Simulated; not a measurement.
Correlation energies from several functionals, in hartree. Species: Rn [Rn]; Ca [Ar] 4s2; No [Rn] 5f14 7s2; Ne3+ [He] 2s2 2p3; Fr+ [Rn]. Calculated with a radial shooting solver on a logarithmic mesh with Libxc functionals: non-relativistic Kohn-Sham, LDA (Slater exchange, Perdew-Wang correlation), spin-polarised, spherical densities, point nucleus. Every spin shell is full or empty, so the densities are truly spherical. Functionals are evaluated on that one density, not self-consistently.

| functional | Rn | Ca | No | Ne3+ | Fr+ |
|---|---|---|---|---|---|
| PW92 | -8.9914 | -1.5762 | -10.973 | -0.50977 | -9.0606 |
| VWN5 | -9.0269 | -1.5832 | -11.016 | -0.51271 | -9.0965 |
| Wigner | -4.6460 | -1.0194 | -5.5280 | -0.28113 | -4.6570 |
| P86 | -5.9812 | -0.88832 | -7.4041 | -0.22179 | -6.0230 |
| PW91 | -5.7050 | -0.84569 | -7.0710 | -0.22488 | -5.7473 |
| AM05 | -8.4808 | -1.4320 | -10.394 | -0.45587 | -8.5489 |
| TPSS | -5.3197 | -0.77813 | -6.6107 | -0.20420 | -5.3577 |
| revTPSS | -5.3654 | -0.79815 | -6.6598 | -0.21117 | -5.4023 |
| SCAN | -5.3474 | -0.77392 | -6.6909 | -0.20114 | -5.3841 |

Time and hardware: 5 timed runs behind this took 0.1 to 0.38 s of wall time each (median 0.31 s), on one thread (processor not recorded).
